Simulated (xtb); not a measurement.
xtb input (GFN-FF):

```bash
xtb mol.xyz --gfnff --opt tight --chrg 0 --uhf 0
```
mol.xyz:
```
7

O      1.72672343    -0.86871458    -0.67641087
C      1.18174872     0.10347818    -0.25439117
C     -0.31702514     0.12817975     0.11483282
F     -0.44622212     0.46472768     1.41214200
F     -0.91571287    -1.03781772    -0.08897633
F     -0.93666235     1.07162719    -0.61928171
H      1.68524708     1.07293467    -0.08631850
```

End of the output:

```
         :::::::::::::::::::::::::::::::::::::::::::::::::::::
         ::                     SUMMARY                     ::
         :::::::::::::::::::::::::::::::::::::::::::::::::::::
         :: total energy              -0.983377134556 Eh    ::
         :: gradient norm              0.000209180496 Eh/a0 ::
         ::.................................................::
         :: bond energy               -0.970054797971 Eh    ::
         :: angle energy               0.000212428367 Eh    ::
         :: torsion energy             0.000638433115 Eh    ::
         :: repulsion energy           0.067576164929 Eh    ::
         :: electrostat energy        -0.078778306345 Eh    ::
         :: dispersion energy         -0.002134039208 Eh    ::
         :: HB energy                  0.000000000000 Eh    ::
         :: XB energy                  0.000000000000 Eh    ::
         :: bonded atm energy         -0.000837017442 Eh    ::
         :: external energy            0.000000000000 Eh    ::
         :: add. restraining           0.000000000000 Eh    ::
         :: total charge              -0.000000000000 e     ::
         :::::::::::::::::::::::::::::::::::::::::::::::::::::

           -------------------------------------------------
          |                Property Printout                |
           -------------------------------------------------

molecular dipole:
                 x           y           z       tot (Debye)
 q only:        0.382       0.780       0.141       2.235
           -------------------------------------------------
          |                Geometry Summary                 |
           -------------------------------------------------

      molecular mass/u    :       98.0240269
   center of mass at/Å    :       -0.0453204      -0.0012726       0.0105614
  moments of inertia/u·Å² :        0.9323367E+02   0.1662713E+03   0.1680769E+03
rotational constants/cm⁻¹ :        0.1808106E+00   0.1013863E+00   0.1002972E+00

 * 5 selected distances

     #   Z          #   Z                                           value/Å
     1   8 O        2   6 C                                       1.1896487
     3   6 C        4   9 F                                       1.3416431
     3   6 C        5   9 F                                       1.3429585 (max)
     3   6 C        6   9 F                                       1.3416431
     2   6 C        7   1 H                                       1.0866679 (min)

 * 3 distinct bonds (by element types)

   Z      Z             #   av. dist./Å        max./Å        min./Å
   1 H    6 C           1     1.0866679     1.0866679     1.0866679
   6 C    8 O           1     1.1896487     1.1896487     1.1896487
   6 C    9 F           3     1.3420816     1.3429585     1.3416431
Note: The following floating-point exceptions are signalling: IEEE_UNDERFLOW_FLAG IEEE_DENORMAL
normal termination of xtb

optimized geometry written to: xtbopt.xyz

           -------------------------------------------------
          | TOTAL ENERGY               -0.983377134556 Eh   |
          | GRADIENT NORM               0.000209180496 Eh/α |
           -------------------------------------------------
########################################################################
[WARNING] Runtime exception occurred
-1- gfnff_setup: Could not read topology file.
########################################################################

------------------------------------------------------------------------
------------------------------------------------------------------------
 total:
 SCF:
 ANC optimizer:
```
